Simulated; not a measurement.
Consider the redistribution: `B1CO[SiH2]1` + `F[SiH2][SiH](F)S` → `F[SiH]1BCO1` + `F[SiH2][SiH2]S`.

Gas-phase electronic energies from the program, PBE0-D4/def2-TZVP geometries. CBS: MP2 limit from def2 TZ/QZ plus the TZ coupled-cluster correction, frozen cores. Functionals use def2-TZVPP. HSE06 is defined as in plane-wave codes. Each species was taken in one conformer, which may not be the lowest.

| level | ΔE (kcal/mol) |
| --- | --- |
| revPBE | -3.5 |
| HSE06 | -3.8 |
| BHLYP | -4.1 |
| SCS-MP2/def2-TZVPP | -4.3 |

What does CCSD(T)/CBS give? (An estimate is asked.)

The calculation gave: -4.2 kcal/mol. The listed levels differ from it by 0.7, 0.4, 0.1, -0.1 kcal/mol.

Largest T1 diagnostic among the species: 0.013.

Leaving LDA and LC-ωPBE aside and taking each functional with its dispersion term where it has one, the values, not all of them listed here, spread over 1.2 kcal/mol, from PBE-QIDH to BLYP-D4.

CCSD(T)/CBS has its own doubt, a few kJ/mol and more with outer-core shells, so smaller differences from it don't rank the levels.

Wall times of runs on species here (9 atoms): BLYP-D4/def2-TZVPP single point (4 runs), 2 to 3 s each; PBE0-D4/def2-TZVP vibrational analysis (4 runs), 1.7 to 2.8 min each. They ran on 2 to 4 threads of Arm Neoverse V1 or Intel Xeon 6975P-C. The hosts were shared, so the times are rough. The program was a development build.
